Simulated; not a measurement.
Consider the redistribution: `[F][AlH][CH2]S` + `C[Si@H]1C[C@H]1F` → `[CH3][AlH][CH2]S` + `F[C@H]1C[Si@@H]1F`.

Program: an electronic-structure code. Geometries: PBE0-D4/def2-TZVP. ΔE: electronic, gas phase. CCSD(T)/CBS is the MP2 limit (def2-TZVPP, def2-QZVPP) plus CCSD(T) − MP2 in def2-TZVPP, frozen cores. DFT in def2-TZVPP. B3LYP here is the variant with VWN-RPA as its local correlation; programs differ in this. Each species was taken in one conformer, which may not be the lowest. Close contacts that the SMILES don't draw, and that count in the energies: S···Al 2.50 Å in `[CH3][AlH][CH2]S`.

**Question.** Is it downhill or uphill in electronic energy at CCSD(T)/CBS, and by how much? (Estimate.)

**Answer.** The calculation gave: Uphill: ΔE = +0.53 eV.

**Question.** What do these levels give: r2SCAN-D4, ωB97X-V, B2PLYP, PBE, r2SCAN, B3LYP, MP2/def2-TZVPP, CCSD/def2-TZVPP, HF/def2-QZVPP, MP2/def2-QZVPP, HF/CBS(def2), MP2/CBS(def2)? (An estimate is asked.)

**Answer.** Computed: r2SCAN-D4 0.43, ωB97X-V 0.51, B2PLYP 0.53, PBE 0.45, r2SCAN 0.43, B3LYP 0.54, MP2/def2-TZVPP 0.52, CCSD/def2-TZVPP 0.54, HF/def2-QZVPP 0.61, MP2/def2-QZVPP 0.54, HF/CBS(def2) 0.61, MP2/CBS(def2) 0.54 eV.

Largest T1 diagnostic among the species: 0.012.

In def2-TZVPP, CCSD(T) changes the Hartree–Fock value by −0.08 eV (the triples alone add −0.03 eV) and MP2 changes it by −0.07 eV.

Wall times of runs on species here (8 to 12 atoms): PBE0-D4/def2-TZVPP single point (4 runs), 2.5 to 5 s each on 2 to 4 threads; PBE0-D4/def2-TZVP vibrational analysis (3 runs), 2 to 3.6 min each on 2 threads. They ran on Arm Neoverse V1 or Arm Neoverse V2. The hosts were shared, so the times are rough. The program was a development build.
